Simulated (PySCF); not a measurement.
## 19F chemical shifts

PySCF calculation with PBE0/pcSseg-1 with gauge-including orbitals and structure optimised with GFN2-xTB; one computed conformer, in vacuum, rapidly exchanging positions averaged, non-relativistic Hamiltonian.

Shieldings were converted by a linear fit to measured shifts: 19F (scatter 6.0 ppm rms, 7.0 ppm with the 5 outliers that the fit left out vs CFCl3, solution or neat liquid, with a term for F on sp3 carbon). Occasional misses reach two or three times the rms, and more in compound classes unlike the fitted ones.

**Question.** Give the 19F shifts of `C#C/C=C(\F)C#CCF`, `Cc1c(F)c(C)p(C)c1F`, `Fc1cc(F)c2c(c1)C2`, `N#CC1(F)C=COC=C1`.

**Answer.** 
```
                                                         compound                           environment  δ (ppm)
         [CH:1]#[C:2]/[CH:3]=[C:4](\[F:5])[C:6]#[C:7][CH2:8][F:9]                  F5: vinylic fluorine    -93.9
         [CH:1]#[C:2]/[CH:3]=[C:4](\[F:5])[C:6]#[C:7][CH2:8][F:9]         F9: fluorine on an sp3 carbon   -219.9
[CH3:1][c:2]1[c:3]([F:4])[c:5]([CH3:6])[p:7]([CH3:8])[c:9]1[F:10]   F4: fluorine on an unsaturated ring   -118.0
[CH3:1][c:2]1[c:3]([F:4])[c:5]([CH3:6])[p:7]([CH3:8])[c:9]1[F:10]  F10: fluorine on an unsaturated ring   -130.8
        [F:1][c:2]1[cH:3][c:4]([F:5])[c:6]2[c:7]([cH:8]1)[CH2:9]2                     F1: aryl fluorine   -104.2
        [F:1][c:2]1[cH:3][c:4]([F:5])[c:6]2[c:7]([cH:8]1)[CH2:9]2                     F5: aryl fluorine   -112.2
                                                 N#CC1(F)C=COC=C1             fluorine on an sp3 carbon    -80.9
```

**Question.** Match the shifts -74.1, -168.1, -277.8 ppm to `F[C@@H]1C=CO/C1=C/Cl`, `C/C(=C\C#N)C(F)=C=O`, `C=C[P@](CC)(=NC)C(F)(F)F`.

**Answer.** -74.1: C=C[P@](CC)(=NC)C(F)(F)F (fluorine of a CF3 group); -168.1: F[C@@H]1C=CO/C1=C/Cl (fluorine on an sp3 carbon); -277.8: C/C(=C\C#N)C(F)=C=O (vinylic fluorine).

Run times: 7 timed runs behind this (PBE0/pcSseg-1 NMR shielding; inputs of 12 to 22 atoms) took 22 s to 2 min of wall time each (median 35 s), on one thread of various Arm Neoverse processors (where recorded). Some hosts were shared, so the times are rough.
